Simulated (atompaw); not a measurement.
# How hard is this mercury (Hg) PAW (atompaw) potential?

- Element: Hg
- Generator: atompaw 4.2.0.5
- Type: PAW
- Functional: LDA (PW92)
- Relativity: scalar-relativistic
- Frozen core: [Xe]
- Valence charge: 26
- Reference configuration: 4f14 5d10 6s2 6p0
- Partial waves: 6s (bound); 6s channel at 1.2 Ry; 6p (bound, empty); 6p channel at 2.15 Ry; 5d (bound); 5d channel at 1.7 Ry; 4f (bound); 4f channel at -3.9 Ry
- Local potential: bessel scheme, radius 2.05 bohr
- Core correction: smooth core density matched at 1.40 bohr
- Augmentation charge: sinc compensation charge, radius 2.40 bohr; PAW radius 2.95 bohr; waves and projectors: bloechl

The pseudo-atom Hamiltonian at the reference potential is diagonalised in spherical Bessel functions j_l(qr) that vanish at 20 bohr, with q² up to the cutoff. All-electron valence levels (Ry): 6s -0.5239, 6p -0.0870, 5d -0.7401, 4f -7.0798.

Problem. How do the lowest levels (Ry) of each channel move with the cutoff, and are there ghosts?

Solution.

| cutoff (Ry) | s #1 | p #1 | d #1 | f #1 | f #2 | Σ f·Δε (mRy) |
| --- | --- | --- | --- | --- | --- | --- |
| 8 | -0.5236 | -0.0868 | -0.5988 | -7.0713 | 0.1164 | 1531.7 |
| 10 | -0.5238 | -0.0869 | -0.6655 | -7.0734 | 0.1164 | 834.5 |
| 12 | -0.5239 | -0.0870 | -0.7030 | -7.0745 | 0.1164 | 444.3 |
| 18 | -0.5239 | -0.0870 | -0.7359 | -7.0761 | 0.1164 | 93.5 |
| 21 | -0.5239 | -0.0870 | -0.7386 | -7.0767 | 0.1164 | 56.6 |
| 25 | -0.5239 | -0.0870 | -0.7396 | -7.0779 | 0.1164 | 30.1 |
| 30 | -0.5239 | -0.0870 | -0.7400 | -7.0789 | 0.1164 | 12.4 |
| 35 | -0.5239 | -0.0870 | -0.7400 | -7.0794 | 0.1164 | 4.4 |
| 45 | -0.5239 | -0.0870 | -0.7401 | -7.0797 | 0.1164 | 0.6 |
| 50 | -0.5239 | -0.0870 | -0.7401 | -7.0797 | 0.1164 | 0.3 |
| 55 | -0.5239 | -0.0870 | -0.7401 | -7.0797 | 0.1164 | 0.1 |
| 400 | -0.5239 | -0.0870 | -0.7401 | -7.0798 | 0.1164 | 0.0 |

Result: no extra level below or beside the all-electron valence levels (s, p, d, f tested); 10 mRy is reached at 35 Ry and 1 mRy at 45 Ry.

Timing: the atompaw run behind this took 17 s (wall time) on one thread (processor not recorded).
